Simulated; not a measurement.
Reactions of C2HClFGa, SMILES `C#[C][Ga]([F])[Cl]`.

Calculated with an electronic-structure code (gas phase, PBE0-D4/def2-TZVP geometries, no zero-point term in ΔE). CCSD(T)/CBS adds triple-zeta CCSD(T) − MP2 to the extrapolated MP2 energy (def2 sets, frozen cores). This one scheme is used for every species. Double bonds are as drawn, so ΔE can hold a change between cis and trans. DFT in def2-TZVPP. Elements past krypton have def2 core potentials. For Ga, In outer-core shells are correlated without core-valence functions, which leaves a few kJ/mol of doubt a bond. Scalar relativity is left out up to krypton. Each species was taken in one conformer, which may not be the lowest.

```csv
reaction,r2SCAN-D4 (kJ/mol),HF/CBS(def2) (kJ/mol),PBE-D4 (kJ/mol),CCSD/CBS(def2) (kJ/mol)
`C#[C][Ga]([F])[Cl]` + H₂O → `[OH][Ga]([F])[Cl]` + acetylene,-19,-21,-16,-13
`C#[C][Ga]([F])[Cl]` + `C1[SiH2]S1` → `[F][GaH][Cl]` + `C#C[SiH]1CS1`,-15,-4,-17,-6
`C#[C][Ga]([F])[Cl]` + tert-butanol → `CC(C)(C)[O][Ga]([F])[Cl]` + acetylene,-23,-11,-20,-19
`C#[C][Ga]([F])[Cl]` + H₂ → `[F][GaH][Cl]` + acetylene,10,-5,7,7
`C#[C][Ga]([F])[Cl]` + H₂ → `C#[C][GaH][Cl]` + H–F,67,60,59,54
`C#[C][Ga]([F])[Cl]` + HCl → `C#[C][Ga]([Cl])[Cl]` + H–F,-29,-27,-32,-35
`C#[C][Ga]([F])[Cl]` + `O=C/C=C\O` → `[F][Ga-]1([Cl])[O]C=CC=[O+]1` + acetylene,-132,-159,-112,-134
`C#[C][Ga]([F])[Cl]` + H–F → `C#[C][Ga]([F])[F]` + HCl,31,29,33,36
`C#[C][Ga]([F])[Cl]` + `CC(C)(C)[O][In]([F])[Cl]` → `CC(C)(C)[O][Ga]([F])[Cl]` + `C#[C][In]([F])[Cl]`,-19,-33,-16,-18
`C#[C][Ga]([F])[Cl]` + `C[SiH2]/C=C/[SiH3]` → `C[SiH2][Ga]([F])[Cl]` + `C#C/C=C\[SiH3]`,-11,23,-25,9
```

**Question.** Give the CCSD(T)/CBS values in the same order. (An estimate is asked.)

**Answer.** The calculation gave: -13, -7, -21, 12, 57, -36, -131, 37, -16, 7 kJ/mol.

Largest T1 diagnostic: 0.018, for `O=C/C=C\O`.

Wall times of runs on species here (2 to 17 atoms): PBE-D4/def2-TZVPP single point (22 runs), 0.1 to 15 s each on 2 to 4 threads, plus one NVIDIA H100 GPU for 3 of the runs; PBE0-D4/def2-TZVP vibrational analysis (18 runs), 0.15 s to 11 min each on 2 to 4 threads, plus one NVIDIA H100 GPU for 2 of the runs. They ran on various AMD EPYC, Arm Neoverse and Intel Xeon processors (where recorded). Some hosts and some GPUs were shared with other jobs. The program was a development build.
